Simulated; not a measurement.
A nudged elastic band was laid between two geometries of H9NSi2Sn (13 atoms, charge 0, multiplicity 1).

These are results of RKS PBE-D4/def2-SVP, not measurements.

* movable images: 5
* climbing image: yes
* spring: 5.0 eV/Å²
* optimiser: quadratic models (default)
* start path: through a guess of the saddle point
* force threshold: 0.05 eV/Å
* iteration limit: 60
* end points: relaxed

Image 0:

```xyz
13
Properties=species:S:1:pos:R:3
Si -1.909 0.701 1.130
N -0.203 1.056 1.045
Sn 1.279 -0.293 0.510
Si 1.106 -0.934 -1.999
H -2.590 1.604 2.130
H -2.676 0.840 -0.170
H -2.036 -0.735 1.569
H 0.056 2.033 0.864
H 1.037 -1.652 1.552
H 2.763 0.518 0.886
H 1.255 0.297 -2.853
H -0.240 -1.550 -2.270
H 2.179 -1.920 -2.380
```

Image 6:

```xyz
13
Properties=species:S:1:pos:R:3
Si -1.673 0.787 -0.137
N -0.600 0.286 1.463
Sn 1.289 -0.343 0.556
Si 0.548 -0.919 -1.857
H -2.833 1.421 0.657
H -0.862 2.092 -0.305
H -1.031 -0.510 1.954
H -0.480 1.034 2.162
H 1.762 -1.652 1.599
H 2.291 1.023 0.910
H 0.264 0.286 -2.698
H -0.483 -2.005 -1.887
H 1.828 -1.536 -2.404
```

Question: Which bonds break or form, and what moves?

Answer: Bonds broken: Si1–H7. Bonds formed: N2–H7.

Question: Give the energies along the band, and the barrier.

Answer: The run converged. The highest image is number 3 of 0 to 6, 242.0 kJ/mol above the first end and 138.5 kJ/mol above the last; the last end lies 103.4 kJ/mol above the first. The profile has 2 maxima (images 3, 5) with wells between them (image 4): this band takes more than one step, which may be the mechanism or a detour left from its start path. A structure lower than the first end lies on the path between it and the top, so the climb from that side starts below the end, which may itself be a saddle point or a shallow side well. Neighbouring images differ by up to 2.5 eV, so the band resolves the path poorly. A vibrational analysis at the climbing image gives one clearly imaginary mode, 1362i cm⁻¹: a first-order saddle point. The orbitals stay closed-shell, which can raise the energy where a bond breaks towards radicals; this wasn't checked here.

```
image  path coordinate (Å)  energy (kJ/mol)  Si1–H7 (Å)  N2–H7 (Å)
    0                 0.00              0.0        1.51       2.62
    1                 1.87              0.2        1.51       2.62
    2                 3.75             -1.5        1.51       2.77
    3                 5.62            242.0        1.63       1.40
    4                 7.56            105.5        2.56       1.03
    5                 9.51            111.2        2.59       1.03
    6                11.45            103.4        2.54       1.03
```

Question: What is the geometry of the highest image?

Answer: 
```xyz
13
Properties=species:S:1:pos:R:3:forces:R:3
Si -2.025 1.094 0.642 0.00 0.00 -0.02
N -0.513 0.245 1.436 -0.02 0.01 0.02
Sn 1.382 -0.181 0.557 0.01 0.00 -0.01
Si 0.740 -1.049 -1.791 0.00 0.00 0.00
H -1.888 2.614 0.693 0.00 0.00 0.00
H -1.790 0.754 -0.819 0.00 0.00 0.01
H -1.812 -0.254 1.530 0.00 0.00 0.00
H -0.444 0.514 2.429 0.02 -0.01 0.00
H 2.174 -1.359 1.554 0.00 0.00 0.00
H 2.327 1.280 0.523 0.01 0.00 0.00
H 0.437 0.092 -2.718 0.00 0.00 0.00
H -0.461 -1.945 -1.673 0.00 0.00 0.00
H 1.894 -1.839 -2.348 0.00 0.00 0.00
```

The run took 8.2 min on 2 threads of Arm Neoverse V2, on a shared host, peak memory 0.17 GiB.
